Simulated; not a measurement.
Minus the highest occupied eigenvalue as an estimate of the ionisation energy, No80+ to No99+. The LB94 potential has the -1/r tail that LDA and GGA lack but no energy functional. Method: non-relativistic Kohn-Sham, LB94 model potential, spin-polarised, spherical densities, point nucleus; open shells are filled with parallel spins first (spin-orbit coupling, left out, can overturn this in heavy ions); relativity is left out, which matters for an element this heavy; computed with a radial shooting solver on a logarithmic mesh with Libxc functionals.

species  configuration     HOMO  -e(HOMO) (eV)  <r> (bohr)  IE, NIST (eV)    kind
No80+         [Ar] 3d4    3d up        10862.5       0.117          11200  theory
No81+         [Ar] 3d3    3d up        11060.4       0.116          11410  theory
No82+         [Ar] 3d2    3d up        11259.0       0.116          11630  theory
No83+         [Ar] 3d1    3d up        11458.2       0.115          11840  theory
No84+             [Ar]       3p        12001.7       0.135          12420  theory
No85+     [Ne] 3s2 3p5  3p down        12172.7       0.134          12600  theory
No86+     [Ne] 3s2 3p4  3p down        12343.7       0.134          12800  theory
No87+     [Ne] 3s2 3p3    3p up        12543.2       0.133          12980  theory
No88+     [Ne] 3s2 3p2    3p up        12716.8       0.133          15000  theory
No89+     [Ne] 3s2 3p1    3p up        12890.3       0.132          15200  theory
No90+         [Ne] 3s2       3s        13245.2       0.141          15600  theory
No91+         [Ne] 3s1    3s up        13417.6       0.140          15800  theory
No92+             [Ne]       2p          30877      0.0512          31700  theory
No93+     [He] 2s2 2p5  2p down          31323      0.0510          32200  theory
No94+     [He] 2s2 2p4  2p down          31763      0.0508          32700  theory
No95+     [He] 2s2 2p3    2p up          32318      0.0506          33200  theory
No96+     [He] 2s2 2p2    2p up          32772      0.0503          40500  theory
No97+     [He] 2s2 2p1    2p up          33221      0.0501          41200  theory
No98+         [He] 2s2       2s          33858      0.0597          42100  theory
No99+         [He] 2s1    2s up          34268      0.0596          42632  theory

Reference values: NIST Atomic Spectra Database (exp. = measured, semi-emp. = semi-empirical, theory = theoretical value adopted there). Relativity is left out here, which matters for elements this heavy. Open shells are spherical and high-spin; term and fine-structure splittings are not resolved. For the highly charged ions the gap to NIST does not measure LB94 alone. Relativity, which these runs lack, binds the s electron of No99+ more strongly by about 8300 eV (Dirac minus Schroedinger energy of a one-electron ion with the same level; inner penetration adds to it), while NIST minus -e(HOMO) is 8364.1 eV. Steps in the NIST column where removal passes from j = l + 1/2 to j = l - 1/2 have no counterpart in these runs.

Time and hardware: 20 timed runs behind this needed 0.04 to 0.13 s of wall time each (median 0.09 s), on one thread (processor not recorded).
